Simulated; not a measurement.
Results of a calculation; reference values are marked as such.
Species: No+. Configuration: [Rn] 5f14 7s1. Code: a radial shooting solver on a logarithmic mesh with Libxc functionals. Model: Dirac Kohn-Sham, relativistic LDA (MacDonald-Vosko exchange, VWN5 correlation), spin-unpolarised, spherical densities, finite nucleus; Fermi nuclear charge, rms radius 5.9 fm (estimated from 0.836 A^(1/3) + 0.57 fm).

Spin-orbit splittings of the eigenvalues, e(l+1/2) - e(l-1/2), with zeta = 2 splitting/(2l+1) and mean radii in bohr:

shell,occ.,splitting (eV),zeta (eV),<r> j=l-1/2,<r> j=l+1/2
2p,6,6371,4247,0.03829,0.04990
3p,6,1509,1006,0.1174,0.1381
3d,10,287.6,115.0,0.1183,0.1242
4p,6,414.0,276.0,0.2676,0.3069
4d,10,73.12,29.25,0.2997,0.3108
4f,14,20.65,5.901,0.2923,0.2976
5p,6,109.8,73.21,0.5623,0.6449
5d,10,16.21,6.483,0.7013,0.7295
5f,14,2.344,0.6698,1.034,1.079
6p,6,16.33,10.89,1.352,1.652

Cost: the calculation behind this took 0.19 s (wall time) on one thread (processor not recorded).
